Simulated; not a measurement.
Ac XLVIII, configuration [Kr] 4d6.

Calculated with a radial shooting solver on a logarithmic mesh with Libxc functionals: scalar-relativistic Kohn-Sham, BLYP, spin-unpolarised, spherical densities, point nucleus.

Energy parts (eV):
| part | energy |
|---|---|
| total | -658458.75 |
| kinetic | 771614.38 |
| electron-nucleus | -1560243.95 |
| Hartree | 139779.29 |
| exchange-correlation | -9608.47 |

Orbitals (lengths in bohr, moments of r in powers of bohr):
orbital  occ.  eigenvalue (eV)  <1/r>
1s          2        -109405.3  116.0
2s          2        -22048.88  27.31
2p          6        -18871.68  23.16
3s          2        -7149.092  10.18
3p          6        -6254.957  9.015
3d         10        -5459.527  8.389
4s          2        -3199.598  4.818
4p          6        -2876.041  4.365
4d          6        -2562.079  4.063
4f          0        -2271.068  3.810
5s          0        -1800.457  2.710
5p          0        -1658.072  2.497

The highest occupied level is 4d at -2562.1 eV. Summed over all electrons, <r^2> = 2.175 bohr^2, which gives a Langevin (diamagnetic) susceptibility term of -1.72 x 10^-6 cm^3/mol. The density falls to 0.001 e/bohr^3 at r = 0.91 bohr.

Timing: the run behind this took 0.16 s (wall time) on one thread (processor not recorded).
